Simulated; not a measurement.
Program: an electronic-structure code. Geometries: PBE0-D4/def2-TZVP. ΔE: electronic, gas phase. CCSD(T)/CBS is the MP2 limit (def2-TZVPP, def2-QZVPP) plus CCSD(T) − MP2 in def2-TZVPP, frozen cores. Functionals use def2-TZVPP. B3LYP here is the variant with VWN-RPA as its local correlation; programs differ in this. def2 core potentials past Kr. For Ge, Sn outer-core shells are correlated without core-valence functions, which leaves a few kJ/mol of doubt a bond. Scalar relativity is left out up to krypton. One conformer a species, not always the lowest.

`C=[CH][SnH]([CH3])[F]` + `O[SiH2][S][GeH3]` → `CO[SiH2][S][GeH3]` + `C=[CH][SnH2][F]`  (substitution at a C–Sn bond)

| level | ΔE (kJ/mol) | difference from CCSD(T)/CBS |
| --- | --- | --- |
| PBE-D4 | 87.0 | -10.0 |
| r2SCAN-D4 | 88.3 | -8.7 |
| PBE0-D4 | 87.0 | -10.0 |
| B3LYP-D4 | 81.9 | -15.1 |
| ωB97X-V | 82.1 | -14.9 |
| ωB97M-V | 86.6 | -10.4 |
| B2PLYP | 87.8 | -9.2 |
| PBE | 87.7 | -9.3 |
| r2SCAN | 88.6 | -8.4 |
| PBE0 | 87.6 | -9.4 |
| B3LYP | 83.0 | -14.0 |
| HF/def2-TZVPP | 73.1 | -23.9 |
| MP2/def2-TZVPP | 99.2 | 2.2 |
| SCS-MP2/def2-TZVPP | 91.0 | -6.0 |
| CCSD/def2-TZVPP | 88.5 | -8.5 |
| CCSD(T)/def2-TZVPP | 90.3 | -6.7 |
| HF/def2-QZVPP | 73.1 | -23.9 |
| MP2/def2-QZVPP | 103.1 | 6.1 |
| SCS-MP2/def2-QZVPP | 94.8 | -2.2 |
| HF/CBS(def2) | 73.1 | -23.9 |
| MP2/CBS(def2) | 105.9 | 8.9 |
| CCSD/CBS(def2) | 95.2 | -1.8 |
| CCSD(T)/CBS | 97.0 | 0 |

Largest T1 diagnostic among the species: 0.013.

In def2-TZVPP, CCSD(T) changes the Hartree–Fock value by +17.2 kJ/mol (the triples alone add +1.8 kJ/mol) and MP2 changes it by +26.1 kJ/mol.

CCSD(T)/CBS has its own doubt, a few kJ/mol and more with outer-core shells, so smaller differences from it don't rank the levels.

Wall-clock times of runs on species here (9 to 13 atoms): PBE-D4/def2-TZVPP single point (4 runs), 0.7 to 3.3 s each on 2 to 4 threads, plus one NVIDIA H100 GPU for one of the runs; PBE0-D4/def2-TZVP vibrational analysis (2 runs), 35 to 77 s each on 4 threads. They ran on AMD EPYC 7R13 or AMD EPYC 9R45. The hosts and some GPUs were shared, so the times are rough. The program was a development build.
